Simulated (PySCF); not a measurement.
NMR data simulated for an unnamed compound:

$^{1}$H NMR (400 MHz, computed): δ 7.54 (m, 1H), 7.10 (m, 1H), 6.50 (m, 1H), 4.89 (s, 1H), 3.76 (s, 6H).

$^{13}$C{$^{1}$H} NMR (computed): δ 162.6 (C), 155.7 (CH), 132.1 (CH), 117.9 (CH), 51.5 (CH3).

[PySCF 2.14: structure optimised with PBE0-D3(BJ)/def2-SVP; σ from GIAO-CAM-B3LYP/pcSseg-1; one averaged value for each set of equivalent atoms; a single conformation; relativity neglected; gas phase]

Scale: $^{1}$H (σ = 31.33 ppm) and $^{13}$C (σ = 182.45 ppm) against TMS (reference shieldings calculated alike).

Problem. Which of these does the molecule contain: an ester, a vinyl group CH=CH2, a Si–H bond, a heteroaromatic ring, an S-methyl group?

Solution. 
- An ester: no.
- A vinyl group CH=CH2: no.
- A Si–H bond: yes (δH 4.89 (s)).
- A heteroaromatic ring: yes.
- An S-methyl group: no.

The data belong to `c1cc([SiH](OC)OC)oc1`, C₆H₁₀O₃Si; they needn't prove each group on their own.

Carbon signals by region: 1 in the far downfield region (above 160 ppm), 3 in the sp2 and nitrile region (100–160 ppm), 1 at 50–100 ppm. Above 160 ppm: 162.6, substituted aromatic carbon next to the ring oxygen.

Shifts are as computed, not scaled to solution data. Of 1309 compounds with measured shifts, 239 miss one by over three times the rms of a fit or turn the order of signals round; such compounds aren't used in these exercises. Multiplicities follow the n + 1 count of equivalent neighbours, as no J values were calculated; m marks all less simple cases, F and P coupling included.

The CAM-B3LYP/pcSseg-1 NMR shielding run behind this (20 atoms in its input) took 1.9 min of wall time on one thread of Arm Neoverse N1, with a peak memory of 1.3 GiB. The host was shared with other jobs, which can slow a run.
